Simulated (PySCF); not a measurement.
# Reproducing measurements on C6H4F2

**Experimental background.**

NIST CCCBDB Release 22 (SRD 101), experimental dipoles lists, for the gas: dipole moment (dielectric constant against temperature) 1.58 D.

The results are set against them at the end.

Species: C6H4F2.
Atom-mapped SMILES: `[F:1][c:2]1[cH:3][cH:4][cH:5][c:6]([F:7])[cH:8]1` (hydrogens: H9 on C3; H10 on C4; H11 on C5; H12 on C8)

Structure used (GFN2-xTB), in Å, numbered top down from 1:
```xyz
12
C6H4F2 angstrom
F     -1.6000   -2.1684   -0.1479
C     -0.7942   -1.0934   -0.0743
C      0.5717   -1.2812    0.0434
C      1.3930   -0.1693    0.1183
C      0.8590    1.1073    0.0751
C     -0.5120    1.2520   -0.0431
F     -1.0389    2.4892   -0.0858
C     -1.3646    0.1658   -0.1195
H      0.9722   -2.2815    0.0749
H      2.4597   -0.2991    0.2112
H      1.4856    1.9824    0.1317
H     -2.4303    0.2955   -0.2101
```

The PySCF runs (gas phase, on this GFN2-xTB geometry; no spin–orbit coupling):

| level | job | basis functions | wall time |
| --- | --- | --- | --- |
| B3LYP/pcJ-1 | spin–spin couplings from 12 perturbed nuclei, spin–dipole term for 2 of them | 256 | 50 s |

Hardware: one thread, Arm Neoverse V1, shared host.

**Comparison with experiment**

**Dipole moment.** Measured: 1.58 D (NIST CCCBDB Release 22 (SRD 101), experimental dipoles).

```tsv
level	computed (D)	computed − measured (D)	% (from the printed values)
B3LYP/pcJ-1	1.55	-0.03	-2
```

The computed dipoles belong to one fixed geometry; measured ones are averaged over vibrations unless marked μe. Magnitudes are compared, not signs.

The geometry is computed, not the measured one. Where a level misses, the cause wasn't examined.
